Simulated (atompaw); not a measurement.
## How hard is this Ta (Z = 73) PAW (atompaw) potential?

Ta, PAW, made with atompaw 4.2.0.5 (LDA (PW92), scalar-relativistic). Core [Kr] 4d10 4f14 5s2, reference 5p6 5d3 6s2 6p0. Waves: 6s (bound): rc 3.00 bohr; 6s channel at 0.35 Ry: rc 3.00 bohr; 5p (bound): rc 1.75 bohr; 6p (bound, empty): rc 3.00 bohr; 5d (bound): rc 3.00 bohr; 5d channel at 0.7 Ry: rc 2.60 bohr. Local part: bessel scheme, radius 2.45 bohr. Core correction: smooth core density matched at 2.95 bohr. Augmentation charge: sinc compensation charge, radius 2.60 bohr; PAW radius 3.00 bohr; waves and projectors: custom rrkj vanderbiltortho.

The pseudo-atom Hamiltonian at the reference potential is diagonalised in spherical Bessel functions j_l(qr) that vanish at 20 bohr, with q² up to the cutoff. All-electron valence levels (Ry): 6s -0.4125, 5p -2.9078, 6p -0.1086, 5d -0.2780.

Question: How do the lowest levels (Ry) of each channel move with the cutoff, and are there ghosts?

Answer:

| cutoff (Ry) | s #1 | p #1 | p #2 | d #1 | d #2 | f #1 | f #2 | Σ f·Δε (mRy) |
| --- | --- | --- | --- | --- | --- | --- | --- | --- |
| 8 | -0.4125 | -1.4888 | -0.1085 | -0.2717 | 0.0600 | 0.1085 | 0.2263 | 8532.8 |
| 10 | -0.4125 | -2.2197 | -0.1086 | -0.2770 | 0.0598 | 0.1085 | 0.2263 | 4131.3 |
| 12 | -0.4125 | -2.5846 | -0.1086 | -0.2778 | 0.0596 | 0.1085 | 0.2263 | 1939.9 |
| 18 | -0.4125 | -2.8736 | -0.1086 | -0.2780 | 0.0595 | 0.1085 | 0.2263 | 204.9 |
| 21 | -0.4125 | -2.8973 | -0.1086 | -0.2780 | 0.0595 | 0.1085 | 0.2263 | 63.0 |
| 25 | -0.4125 | -2.9065 | -0.1086 | -0.2780 | 0.0595 | 0.1085 | 0.2263 | 7.9 |
| 30 | -0.4125 | -2.9072 | -0.1086 | -0.2780 | 0.0595 | 0.1085 | 0.2263 | 3.6 |
| 35 | -0.4125 | -2.9073 | -0.1086 | -0.2780 | 0.0595 | 0.1085 | 0.2263 | 3.0 |
| 45 | -0.4125 | -2.9076 | -0.1086 | -0.2780 | 0.0595 | 0.1085 | 0.2263 | 0.7 |
| 50 | -0.4125 | -2.9077 | -0.1086 | -0.2780 | 0.0595 | 0.1085 | 0.2263 | 0.4 |
| 55 | -0.4125 | -2.9077 | -0.1086 | -0.2780 | 0.0595 | 0.1085 | 0.2263 | 0.3 |
| 400 | -0.4125 | -2.9078 | -0.1086 | -0.2780 | 0.0595 | 0.1085 | 0.2263 | 0.0 |

Result: no extra level below or beside the all-electron valence levels (s, p, d, f tested); 10 mRy is reached at 25 Ry and 1 mRy at 45 Ry.

Cost: the atompaw run behind this took 19 s of wall time on one thread (processor not recorded).
